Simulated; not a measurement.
Results of a calculation; reference values are marked as such.
Species: Fr2+. Configuration: [Xe] 4f14 5d9 6s2 6p5 7s1 (not the ground configuration). Code: a radial shooting solver on a logarithmic mesh with Libxc functionals. Model: Dirac Kohn-Sham, PBE, spin-unpolarised, spherical densities, finite nucleus; open shells fill j = l - 1/2 first; Fermi nuclear charge, rms radius 5.6951 fm.

Normalised radial functions P(r) = r R(r) (large component), r in bohr:

r	5d3/2	5d5/2	6p3/2
0.0009286	0.0000	0.0000	0.0008
0.001489	0.0001	0.0000	0.0019
0.002406	0.0003	0.0001	0.0045
0.003857	0.0010	0.0005	0.0104
0.006184	0.0031	0.0018	0.0230
0.009914	0.0095	0.0066	0.0474
0.01589	0.0286	0.0221	0.0875
0.02569	0.0819	0.0687	0.1329
0.04118	0.1991	0.1776	0.1309
0.06602	0.3713	0.3495	0.0044
0.1058	0.4049	0.4083	-0.1815
0.1697	-0.0339	0.0096	-0.0794
0.272	-0.6056	-0.5808	0.2645
0.4396	-0.1223	-0.1811	-0.0033
0.7048	0.9772	0.9183	-0.4286
1.13	0.9924	1.0105	0.1904
1.812	0.3247	0.3553	0.8124
2.904	0.0317	0.0382	0.4885
4.694	0.0005	0.0007	0.0813
7.525	0.0000	0.0000	0.0026
12.06	0.0000	0.0000	0.0000

5d3/2: eigenvalue -85.660 eV, 2 radial nodes at r = 0.166, 0.463 bohr, <r> = 1.00 bohr, 90 % of the charge inside 1.47 bohr. 5d5/2: eigenvalue -80.510 eV, 2 radial nodes at r = 0.171, 0.475 bohr, <r> = 1.03 bohr, 90 % of the charge inside 1.51 bohr. 6p3/2: eigenvalue -29.729 eV, 4 radial nodes at r = 0.0667, 0.188, 0.439, 1.03 bohr, <r> = 2.11 bohr, 90 % of the charge inside 3.04 bohr.

The calculation behind this took 0.22 s of wall time on one thread of Arm Neoverse N1. The host was shared with other jobs.
